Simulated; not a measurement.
A set of 12 reactions (isomerisation), with CCSD(T)/CBS values in kJ/mol:

```
                                         reaction      ΔE
                       `C[SiH](O)S` → `[SiH3]OCS`   225.6
           `[CH3][In]([F])[F]` → `F[CH2][InH][F]`   188.1
               `[SiH3]CC(Cl)Cl` → `C[SiH](Cl)CCl`  -209.9
`[SiH3]N[SiH2]O[SiH3]` → `N[Si](O)([SiH3])[SiH3]`   174.2
   `C[SiH](O)[Si](O)(F)F` → `O[SiH2]C[Si](O)(F)F`   -43.6
                   `B1C[SiH2]C1` → `B/C=C/[SiH3]`    94.3
             `CCC[BH][AlH2]` → `CC[BH][AlH][CH3]`   -33.8
         `FCC(F)CC(F)F` → `FC[C@@H](F)[C@H](F)CF`    45.0
                        `CC1(C)COC1` → `C1CCOCC1`   -83.5
              `BC1[SiH2][Se]1` → `B1[SiH2]C[Se]1`   -28.6
       `[SiH3][C@H]1C[C@@H]1Cl` → `C[Si]1(Cl)CC1`  -188.2
                   `C[SiH](S)CF` → `CSC(F)[SiH3]`   149.2
```

Computed with an electronic-structure code on PBE0-D4/def2-TZVP structures; ΔE is electronic, products minus reactants. CCSD(T)/CBS is the MP2 limit (def2-TZVPP, def2-QZVPP) plus CCSD(T) − MP2 in def2-TZVPP, frozen cores. Functionals use def2-TZVPP. B3LYP here is the variant with VWN-RPA as its local correlation; programs differ in this. def2 core potentials past Kr. For In, Se outer-core shells are correlated without core-valence functions, which leaves a few kJ/mol of doubt a bond. Scalar relativity is left out up to krypton. Each species was taken in one conformer, which may not be the lowest. Close contacts that the SMILES don't draw, and that count in the energies: Se···Si 2.81 Å in `B1[SiH2]C[Se]1`.

(1) Give the mean, mean absolute and largest difference (level minus CCSD(T)/CBS, kJ/mol) for: r2SCAN-D4, B3LYP-D4, ωB97M-V, PBE, PBE0, B3LYP, MP2/def2-TZVPP, SCS-MP2/def2-TZVPP, CCSD/def2-TZVPP, CCSD(T)/def2-TZVPP, HF/def2-QZVPP, SCS-MP2/def2-QZVPP, MP2/CBS(def2), CCSD/CBS(def2). (Estimate.)

The largest T1 diagnostic in the set is 0.016, for `[CH3][In]([F])[F]` (customary mark 0.02).

CCSD(T)/CBS is a level of theory with its own doubt, and the functionals carry their triple-zeta basis error, so these figures describe this set and don't rank the functionals.

Results:

(1) The calculation gave: 
| level | mean | mean absolute | largest |
| --- | --- | --- | --- |
| r2SCAN-D4 | -1.1 | 5.9 | -17.0 |
| B3LYP-D4 | -2.9 | 5.9 | -15.8 |
| ωB97M-V | -0.1 | 3.9 | -13.1 |
| PBE | -3.5 | 11.6 | -52.2 |
| PBE0 | -2.0 | 7.5 | -34.1 |
| B3LYP | -3.5 | 7.0 | -19.2 |
| MP2/def2-TZVPP | 3.3 | 4.8 | 15.3 |
| SCS-MP2/def2-TZVPP | 1.9 | 5.8 | 23.4 |
| CCSD/def2-TZVPP | -0.7 | 3.7 | -9.7 |
| CCSD(T)/def2-TZVPP | -0.8 | 3.0 | -8.1 |
| HF/def2-QZVPP | -1.1 | 15.3 | 50.6 |
| SCS-MP2/def2-QZVPP | 2.4 | 5.0 | 23.9 |
| MP2/CBS(def2) | 4.1 | 7.0 | 14.3 |
| CCSD/CBS(def2) | 0.1 | 1.9 | 6.6 |

Wall times of runs on species here (7 to 16 atoms): PBE0-D4/def2-TZVPP single point (24 runs), 1.6 to 15 s each on 2 to 4 threads, plus one NVIDIA H100 GPU for 8 of the runs; B97M-V/def2-TZVPP single point (11 runs), 4.5 to 18 s each on 2 to 4 threads, plus one NVIDIA H100 GPU for 3 of the runs; MP2/def2-QZVPP single point (24 runs), 3.8 to 54 s each on 2 to 4 threads, plus one NVIDIA H100 GPU for 8 of the runs; PBE0-D4/def2-TZVP vibrational analysis (10 runs), 59 s to 3.9 min each on 2 to 4 threads, plus one NVIDIA H100 GPU for 2 of the runs. They ran on various AMD EPYC, Arm Neoverse and Intel Xeon processors (where recorded). Some hosts and some GPUs were shared with other jobs. The program was a development build.
